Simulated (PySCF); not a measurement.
Excited states between 380 and 750 nm. Vertical TDDFT excitations of isolated species (PySCF; the level stands beside each; core orbitals frozen in the response), one conformer each, no solvent.

1. `C=C[C@H](C)N[SiH3]`
2. `O=CC(=O)C(F)(C(F)(F)F)F`
3. `CC1=CCP(C)C1`
4. `CCC1=CP1CC`
5. `C[SiH](C)/C=C\C=O`
6. `C#CCP(=C)(C)C`

For which of them does the calculation put a singlet between 380 and 750 nm?

2.

1. (B3LYP/def2-SVPD on a GFN2-xTB geometry) 236 nm (f 0.001); 213 nm (f 0.009); 193 nm (f 0.017); 189 nm (f 0.013); 184 nm (f 0.004).
2. (B3LYP/def2-SVPD on a GFN2-xTB geometry) 483 nm (f 0.000); 288 nm (f 0.001); 222 nm (f 0.000); 202 nm (f 0.010); 172 nm (f 0.021). S1 lies in the visible range (380 to 750 nm), at 483 nm, dark in the vertical dipole picture (f under 0.0005); light of that wavelength is green-blue, and its complementary colour is orange; a Tamm–Dancoff triplet lies at 613 nm, without intensity as long as spin–orbit coupling is left out.
3. (B3LYP/def2-SVPD on a GFN2-xTB geometry) 222 nm (f 0.003); 208 nm (f 0.002); 202 nm (f 0.004); 198 nm (f 0.008); 196 nm (f 0.070).
4. (CAM-B3LYP/def2-SVPD on a GFN2-xTB geometry) 238 nm (f 0.000); 225 nm (f 0.027); 213 nm (f 0.006); 194 nm (f 0.009); 192 nm (f 0.033).
5. (CAM-B3LYP/def2-SVPD on a GFN2-xTB geometry) 334 nm (f 0.000); 237 nm (f 0.002); 228 nm (f 0.150); 212 nm (f 0.033); 196 nm (f 0.046).
6. (CAM-B3LYP/def2-SVPD on a GFN2-xTB geometry) 249 nm (f 0.106); 231 nm (f 0.232); 226 nm (f 0.000); 205 nm (f 0.017); 202 nm (f 0.004).

Wall times: TDDFT B3LYP/def2-SVPD (3 runs, 12 to 18 atoms), 29 to 46 s each; TDDFT CAM-B3LYP/def2-SVPD (3 runs, 17 to 18 atoms), 1.8 to 2 min each. They ran on one thread of Intel Xeon 6975P-C or Intel Xeon at 2.5 GHz (where recorded). Each time covers all that its run computed. Some hosts were shared, so the times are rough.
